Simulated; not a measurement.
All-electron atom: Sg2+ in [Hg] 5f14 6p5.75 6d3.25 7s1 (fractional occupations, a model configuration). Method: Dirac Kohn-Sham, BP86, spin-unpolarised, spherical densities, finite nucleus; open shells fill j = l - 1/2 first; Fermi nuclear charge, rms radius 5.97 fm (estimated from 0.836 A^(1/3) + 0.57 fm); computed with a radial shooting solver on a logarithmic mesh with Libxc functionals.

Radial electron density D(r) = 4 pi r^2 rho(r):

r (bohr),D(r) (e/bohr)
0.002293,115.0
0.002691,129.7
0.003158,144.2
0.003677,156.9
0.004314,168.4
0.005063,176.9
0.005942,181.5
0.006917,181.8
0.008117,178.0
0.009526,171.0
0.01118,162.8
0.01301,156.7
0.01527,155.2
0.01792,161.0
0.02103,174.2
0.02448,190.6
0.02873,205.9
0.03372,212.3
0.03925,206.6
0.04606,191.5
0.05405,177.3
0.06343,175.8
0.07385,189.2
0.08666,207.9
0.1017,212.0
0.1193,191.6
0.1389,161.6
0.163,143.8
0.1913,150.6
0.2227,162.8
0.2614,154.5
0.3067,120.0
0.36,82.76
0.419,64.78
0.4918,62.63
0.5771,62.05
0.6772,54.16
0.7884,42.59
0.9252,31.29
1.086,22.57
1.274,15.76
1.483,10.62
1.741,6.619
2.043,3.991
2.378,2.429
2.791,1.378
3.275,0.6994
3.843,0.2936
4.474,0.1014
5.25,0.02461
6.161,0.004277
7.23,0.0004986

D(r) has 5 maxima, at r = 0.00649, 0.0337, 0.0969, 0.232, 0.528 bohr, and minima at 0.0147, 0.0595, 0.168, 0.465 bohr, inside which lie 2.18, 10.68, 30.42, 63.69 electrons.

The calculation behind this took 0.23 s on one thread (processor not recorded).
